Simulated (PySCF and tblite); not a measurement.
The numbers below are computed, except where a source is named.
System: C₈H₇F, numbered as in [F:1][C@@:2]12[CH:3]=[CH:4][C@H:5]3[CH:6]=[CH:7][C@@H:8]1[C@@H:9]23.

Motion: Cope rearrangement (breaking C2–C8, making C4–C6). GFN2-xTB gives an electronic barrier of 5.9 kcal/mol and a reaction energy of -2.8 kcal/mol.

Problem. What does revPBE/pcSseg-1 + D3(BJ) give on PBE0-D3(BJ)/def2-SVP geometries?

Solution. A barrier of 5.1 kcal/mol, 0.8 below the tight-binding barrier (from unrounded values), a reaction energy of -2.0 kcal/mol and, with GFN2-xTB thermal terms, ΔG‡(298 K) = 4.4 kcal/mol and k = 3.7×10⁹ s⁻¹ (1 equivalent path).

Problem. And the level of the geometries itself, PBE0-D3(BJ)/def2-SVP?

Solution. 8.8 kcal/mol.

Programs: tblite and PySCF.

The run behind this (16 atoms in its input) took 11 min on one thread of Intel Xeon Platinum 8259CL, with a peak memory of 0.72 GiB. The host was shared, so the time is rough.
